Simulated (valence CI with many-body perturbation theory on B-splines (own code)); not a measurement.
**Fl82+: calculated level list**

Method: configuration interaction combined with many-body perturbation theory (CI+MBPT): four valence electrons over a frozen Dirac-Fock core [Ar] 3d10, radial functions for each j: 11 s, 11 p, 10 d, 8 f, 5 g, 2 h, with the one-electron correlation potential Σ1, the two-electron term Σ2, the three-electron term Σ3, Breit, model QED; selected CI, second order for the rest, scaled by the run's own slope (own B-spline code, finite nucleus).

The last digits are not significant, and no measured levels were compared; by estimate large intervals hold to a few tenths of a per cent, small ones and those within an open d or f shell to about a per cent. Among the levels kept, up to 600 cm⁻¹ of a level comes from second order outside the variational space, and about a tenth of that is noise between levels of different J, which matters for small intervals. The list stops below the first excitations out of the core. The start configuration was taken from a lighter ion of the sequence.

Levels 46 to 90 of 159, with energies above the lowest level, (4s^2 4p1/2^2) J=0. "Leading %" is the weight of the configuration and term that name the level; weights of strongly mixed levels are sums over their largest components and can fall short, so below about 35 % the name and the second component can differ from the true leading terms, or belong to a minority configuration. In the jj column 3d3/2^4 stands for four electrons in 3d with j = 3/2. Lifetimes count E1, E2, E3, M1 and M2 decay at the calculated energies, and are blank where another channel may lead or the interval is too uncertain; long ones can be off by a factor of two.

```tsv
No.	Configuration	Term	J	E (× 10³ cm⁻¹)	Leading %	Leading jj	Second component	Lifetime
46	4s 4p2 4d	1F	3	21409	28	4s 4p1/2 4p3/2 4d3/2 (99 %)	25 % 4s 4p2 4d 3G	22.6 fs
47	4s 4p2 4d	3D	1	21427	27	4s 4p1/2 4p3/2 4d3/2 (99 %)	13 % 4s 4p2 4d 5F	21.5 fs
48	4s 4p2 4d	3D	2	21452	31	4s 4p1/2 4p3/2 4d3/2 (96 %)	17 % 4s 4p2 4d 5P	17.0 fs
49	4s 4p2 4d	3D	1	21461	34	4s 4p1/2 4p3/2 4d3/2 (99 %)	24 % 4s 4p2 4d 5P	21.2 fs
50	4s 4p2 4d	3F	3	21462	26	4s 4p1/2 4p3/2 4d3/2 (99 %)	20 % 4s 4p2 4d 3G	21.1 fs
51	4s 4p2 4d	3D	1	21653	35	4s 4p1/2 4p3/2 4d3/2 (99 %)	27 % 4s 4p2 4d 1P	10.8 fs
52	4s 4p2 4d	3F	2	21669	30	4s 4p1/2 4p3/2 4d3/2 (91 %)	19 % 4s 4p2 4d 1D	11.1 fs
53	4s 4p2 4d	3P	0	21692	68	4s 4p1/2 4p3/2 4d3/2 (85 %)	17 % 4s 4p2 4d 1S	12.0 fs
54	4s2 4d2	3F	2	22303	62	4s^2 4d3/2^2 (90 %)	24 % 4s2 4d2 1D	9.31 fs
55	4s2 4d2	3P	0	22445	57	4s^2 4d3/2^2 (91 %)	33 % 4s2 4d2 1S	9.20 fs
56	4s 4p2 4d	5D	4	22566	46	4s 4p1/2 4p3/2 4d5/2 (100 %)	34 % 4s 4p2 4d 5F	3.57 ps
57	4s 4p2 4d	3G	5	22720	65	4s 4p1/2 4p3/2 4d5/2 (99 %)	35 % 4s 4p2 4d 5F	18.7 ps
58	4s 4p2 4d	3P	2	22726	35	4s 4p1/2 4p3/2 4d5/2 (98 %)	17 % 4s 4p2 4d 5P	136 fs
59	4s 4p2 4d	3F	3	22807	39	4s 4p1/2 4p3/2 4d5/2 (99 %)	29 % 4s 4p2 4d 5P	259 fs
60	4s 4p2 4d	3D	3	22868	62	4s 4p1/2 4p3/2 4d5/2 (99 %)	10 % 4s 4p2 4d 5D	118 fs
61	4s 4p2 4d	3P	1	22888	32	4s 4p1/2 4p3/2 4d5/2 (99 %)	29 % 4s 4p2 4d 3D	302 fs
62	4s 4p2 4d	3F	4	22905	38	4s 4p1/2 4p3/2 4d5/2 (97 %)	37 % 4s 4p2 4d 1G	132 fs
63	4s 4p2 4d	1D	2	22923	33	4s 4p1/2 4p3/2 4d5/2 (97 %)	16 % 4s 4p2 4d 3F	106 fs
64	4s 4p2 4d	3D	3	22963	42	4s 4p1/2 4p3/2 4d5/2 (98 %)	25 % 4s 4p2 4d 3F	26.6 fs
65	4s 4p2 4d	3F	4	22994	61	4s 4p1/2 4p3/2 4d5/2 (95 %)	22 % 4s 4p2 4d 3G	44.8 fs
66	4s 4p2 4d	3D	1	23010	36	4s 4p1/2 4p3/2 4d5/2 (97 %)	23 % 4s 4p2 4d 1P	57.9 fs
67	4s 4p2 4d	3S	1	23102	29	4s 4p1/2 4p3/2 4d5/2 (98 %)	17 % 4s 4p2 4d 3D	66.1 fs
68	4s 4p2 4d	3P	0	23105	53	4s 4p1/2 4p3/2 4d5/2 (97 %)	41 % 4s 4p2 4d 1S	176 fs
69	4s 4p2 4d	3D	2	23121	39	4s 4p1/2 4p3/2 4d5/2 (96 %)	26 % 4s 4p2 4d 1D	34.3 fs
70	4p3 4d	3D°	2	23126	30	4p1/2^2 4p3/2 4d3/2 (92 %)	18 % 4p3 4d 3F°	70.0 fs
71	4s 4p2 4d	1F	3	23135	46	4s 4p1/2 4p3/2 4d5/2 (96 %)	26 % 4s 4p2 4d 3F	33.7 fs
72	4s 4p2 4d	3P	2	23158	44	4s 4p1/2 4p3/2 4d5/2 (97 %)	17 % 4s 4p2 4d 3F	27.4 fs
73	4p3 4d	3P°	0	23180	62	4p1/2^2 4p3/2 4d3/2 (94 %)	22 % 4p3 4d 5D°	57.7 fs
74	4p3 4d	3D°	1	23220	35	4p1/2^2 4p3/2 4d3/2 (96 %)	27 % 4p3 4d 3P°	47.4 fs
75	4p3 4d	3F°	3	23230	27	4p1/2^2 4p3/2 4d3/2 (97 %)	22 % 4p3 4d 3G°	36.6 fs
76	4s 4p 4d2	5G°	2	23595	51	4s 4p1/2 4d3/2^2 (96 %)	35 % 4s 4p 4d2 3F°	59.0 fs
77	4s2 4d2	3F	3	23680	46	4s^2 4p3/2 4f5/2 (52 %)	25 % 4s2 4p 4f 3F	37.7 fs
78	4s2 4d2	1G	4	23698	37	4s^2 4p3/2 4f5/2 (48 %)	27 % 4s2 4p 4f 3G	32.7 fs
79	4s 4p 4d2	3G°	3	23740	26	4s 4p1/2 4d3/2^2 (98 %)	21 % 4s 4p 4d2 5G°	58.5 fs
80	4s2 4p 4f	3F	2	23763	27	4s^2 4p3/2 4f5/2 (52 %)	21 % 4s2 4d2 3P	34.3 fs
81	4s2 4d2	3F	3	23837	48	4s^2 4d3/2 4d5/2 (48 %)	22 % 4s2 4p 4f 3F	30.2 fs
82	4s2 4d2	3P	1	23840	65	4s^2 4d3/2 4d5/2 (65 %)	31 % 4s2 4p 4f 3D	25.4 fs
83	4s2 4p 4f	3D	1	23856	68	4s^2 4p3/2 4f5/2 (68 %)	29 % 4s2 4d2 3P	51.0 fs
84	4s2 4d2	3P	2	23864	26	4s^2 4d3/2 4d5/2 (50 %)	23 % 4s2 4p 4f 3D	32.3 fs
85	4s 4p 4d2	3P°	0	23884	51	4s 4p1/2 4d3/2^2 (94 %)	39 % 4s 4p 4d2 5D°	19.2 fs
86	4s 4p 4d2	3D°	1	23969	29	4s 4p1/2 4d3/2^2 (99 %)	16 % 4s 4p 4d2 5F°	17.8 fs
87	4s2 4d2	1G	4	23976	35	4s^2 4p3/2 4f5/2 (47 %)	30 % 4s2 4p 4f 3G	37.9 fs
88	4s 4p 4d2	3D°	1	23986	31	4s 4p1/2 4d3/2^2 (97 %)	18 % 4s 4p 4d2 5F°	14.7 fs
89	4s 4p 4d2	3D°	2	24028	28	4s 4p1/2 4d3/2^2 (96 %)	15 % 4s 4p 4d2 5F°	11.2 fs
90	4s2 4p 4f	3G	5	24271	99	4s^2 4p3/2 4f7/2 (99 %)		993 fs
```

Where two levels of one J and parity lie close, their mixing, g and order are uncertain.

The run behind this needed 1.7 min on one thread of Intel Xeon 6975P-C (Granite Rapids). The host was shared with other jobs, which can slow a run.
